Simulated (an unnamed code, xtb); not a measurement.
Pulling on the C2–H3 bond in CH5NSi (SMILES C[Si]N) (multiplicity 1 held, fragments rigid). Energies count from the point at 1.093 Å.
Geometry at that point (charge 0, multiplicity 1):
| atom | x (Å) | y (Å) | z (Å) |
|---|---|---|---|
| Si | -0.2770 | -0.0299 | 0.6534 |
| C | 0.5814 | 1.3396 | -0.3708 |
| H | 0.1332 | 2.3155 | -0.1673 |
| H | 0.5786 | 1.1721 | -1.4515 |
| H | 1.6258 | 1.4080 | -0.0421 |
| N | -0.2193 | -1.2951 | -0.5031 |
| H | 0.1577 | -1.2308 | -1.4393 |
| H | -0.5711 | -2.2185 | -0.3004 |

```tsv
level	energy at R = 3.498 Å (kJ/mol)	cost
GFN2-xTB	516.1	-
R-HF/cc-pV(D+d)Z	772.5	-
U-HF/cc-pV(D+d)Z	365.8	-
R-MP2/cc-pV(D+d)Z	611.9	-
U-MP2/cc-pV(D+d)Z	458.2	-
R-SCS-MP2/cc-pV(D+d)Z	580.3	-
U-SCS-MP2/cc-pV(D+d)Z	461.6	-
R-CCSD/cc-pV(D+d)Z	509.7	-
U-CCSD/cc-pV(D+d)Z	456.4	-
R-CCSD(T)/cc-pV(D+d)Z	408.0	-
U-CCSD(T)/cc-pV(D+d)Z	459.0	-
CASSCF(2,2)/cc-pV(D+d)Z	412.2	-
SC-NEVPT2 on CASSCF(2,2)/cc-pV(D+d)Z	452.8	×1
FIC-NEVPT4(SD) on CASSCF(2,2)/cc-pV(D+d)Z	454.9	×1
FIC-MRCISD on CASSCF(2,2)/cc-pV(D+d)Z	449.4	-
FIC-MRCISD+Q on CASSCF(2,2)/cc-pV(D+d)Z	455.0	×2
```

The rows run from 365.8 (U-HF/cc-pV(D+d)Z) to 772.5 kJ/mol (R-HF/cc-pV(D+d)Z). In cc-pV(D+d)Z the value moves R-HF 772.5, R-MP2 611.9, R-CCSD 509.7, R-CCSD(T) 408.0, a shift of -364.5 from R-HF to R-CCSD(T). At this stretched bond restricted coupled cluster breaks down: R-CCSD ends too high and R-CCSD(T) too low (FIC-MRCISD+Q gives 455.0, U-CCSD(T) 459.0), which is a failure of the method on a closed-shell reference and not the bond's true energy.

Restricted levels (R-, RO-) in cc, def2 and unpolarised 6-31G sets keep to the state of the molecule at rest. Unrestricted levels (U-) break spin symmetry where that is lower. Active spaces are followed from a long bond inwards. Curves can end on different states.

Cores are frozen in the correlated methods.

Doubts at one or more of the structures used: a restricted determinant that unrestricted orbitals would lower (R-HF/cc-pV(D+d)Z, R-MP2/cc-pV(D+d)Z, R-SCS-MP2/cc-pV(D+d)Z, R-CCSD/cc-pV(D+d)Z, R-CCSD(T)/cc-pV(D+d)Z); a spin-contaminated determinant (U-HF/cc-pV(D+d)Z, U-MP2/cc-pV(D+d)Z, U-SCS-MP2/cc-pV(D+d)Z, U-CCSD/cc-pV(D+d)Z, U-CCSD(T)/cc-pV(D+d)Z); other coupled-cluster roots lie near (R-CCSD/cc-pV(D+d)Z, R-CCSD(T)/cc-pV(D+d)Z); T1 above 0.05 (R-CCSD/cc-pV(D+d)Z, R-CCSD(T)/cc-pV(D+d)Z).

Codes used: the unnamed code with Gaussian orbitals; xtb for the GFN methods. Each number belongs to the level named beside it. The GFN methods have no spin term and hold the electronic entropy of 300 K.

Costs are rough ratios of core time to FIC-NEVPT4(SD) on CASSCF(2,2)/cc-pV(D+d)Z (about 3 s over the structures, on one shared machine); a dash marks a level with no comparable run of its own.
